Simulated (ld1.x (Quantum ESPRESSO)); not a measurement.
Configuration tests for titanium (Ti) (TM)

- Element: Ti
- Generator: ld1.x (Quantum ESPRESSO) 7.5
- Type: norm-conserving Troullier–Martins (Kleinman–Bylander form)
- Functional: LDA (PZ)
- Relativity: fully relativistic
- Frozen core: [Ne]
- Valence charge: 12
- Reference configuration: 3s2 3p6 3d2 4s1.5 4p0.5
- Partial waves: 3s (bound): rc 1.20 bohr; 3p (bound): rc 1.10 bohr; 3d (bound): rc 2.00 bohr
- Local potential: the d channel
- Core correction: Bessel-smoothed model core, default radius (core density twice the valence density)

Open shells are filled in proportion to 2j + 1 (rel_dist='average').

Occupied shells without a wave of their own: 4p, 4s. They enter only through the test configuration that unscreens the potential, and ld1.x also counts them in the model core charge.

Energies are relative to the spin-unpolarised reference configuration 3s2 3p6 3d2 4s1.5 4p0.5; without spin polarisation the order of configurations can differ from experiment. The d channel is local and has no spin–orbit splitting in the pseudo-atom. The frozen-core shift is the all-electron ΔE with the core orbitals held at their reference shape minus the fully relaxed ΔE.

ld1.x takes every shell without a wave as core, so the model core holds the 4p, 4s electrons as well and exchange and correlation see them twice. This cancels in the reference configuration, but the file is broken for other ones, and its errors say nothing about a proper core correction.

```tsv
valence configuration	charge	ΔE all-electron (eV)	error AE − PS (meV)	frozen-core shift (meV)
3s2 3p6 3d2 4s2 4p0	0	-1.548	+5.5	0.0
3s2 3p6 3d2 4s1 4p0	+1	5.988	-4.2	+0.1
3s2 3p6 3d2 4s0 4p0	+2	19.788	-438	+0.1
3s2 3p6 3d1 4s2 4p0	+1	8.432	+169	+0.5
3s2 3p6 3d2 4s1 4p1	0	1.588	-28	0.0
3s2 3p6 3d2 4s0 4p1	+1	9.836	-95	0.0
3s2 3p6 3d3 4s1 4p0	0	-0.488	+69	+0.3
```

Run time: the calculation behind this took 3.3 s of wall time on one thread (processor not recorded).
